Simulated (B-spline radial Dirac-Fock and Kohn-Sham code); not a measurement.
## Magnetic form factor of the 3d shell of Cm⁷¹⁺

System: curium as Cm⁷¹⁺, configuration [Ar] 3d7.

The run's input, task.json:

```json
{"items": [{
  "Z": 96,
  "q": 71,
  "cfg": [[1, 0, 2], [2, 0, 2], [2, 1, 6], [3, 0, 2], [3, 1, 6], [3, 2, 7]],
  "A": 247,
  "rrms": 5.8153,
  "do": ["scatter"],
  "s": [0.0, 0.05, 0.1, 0.15, 0.2, 0.25, 0.3, 0.35, 0.4, 0.45, 0.5, 0.6, 0.7, 0.8, 0.9, 1.0, 1.1, 1.2, 1.4, 1.6, 1.8, 2.0, 2.5, 3.0, 3.5, 4.0, 5.0, 6.0],
  "pz": [0, 0.1, 0.2, 0.3, 0.4, 0.5, 0.6, 0.8, 1.0, 1.2, 1.4, 1.6, 1.8, 2.0, 2.5, 3.0, 4.0, 5.0, 7.0, 10.0, 15.0, 20.0, 30.0, 40.0, 60.0, 100.0],
  "hv_scatter": [1000, 2000, 8047.8, 20000, 30000, 50000, 100000, 500000]
}]}
```

Launch: `python xray_run.py task.json out`

These are calculated numbers from a B-spline atomic structure program; the model is Dirac-Fock densities. ⟨j_K⟩ is the integral of the 3d radial density with the spherical Bessel function j_K(4πsr), s = sin θ/λ.

```
s (Å⁻¹)    ⟨j0⟩    ⟨j2⟩    ⟨j4⟩
      0  1.0000  0.0000  0.0000
   0.05  0.9997  0.0001  0.0000
    0.1  0.9987  0.0005  0.0000
   0.15  0.9970  0.0012  0.0000
    0.2  0.9947  0.0021  0.0000
   0.25  0.9918  0.0033  0.0000
    0.3  0.9882  0.0047  0.0000
   0.35  0.9839  0.0064  0.0000
    0.4  0.9791  0.0083  0.0000
   0.45  0.9736  0.0105  0.0000
    0.5  0.9675  0.0129  0.0001
    0.6  0.9535  0.0184  0.0001
    0.7  0.9372  0.0248  0.0003
    0.8  0.9188  0.0319  0.0004
    0.9  0.8984  0.0397  0.0007
      1  0.8761  0.0482  0.0010
    1.1  0.8521  0.0571  0.0015
    1.2  0.8266  0.0666  0.0020
    1.4  0.7716  0.0863  0.0036
    1.6  0.7126  0.1067  0.0058
```

Radial moments of the shell: ⟨r²⟩ = 0.01796, ⟨r⁴⟩ = 0.0005420, ⟨r⁶⟩ = 2.470e-05 in powers of bohr.
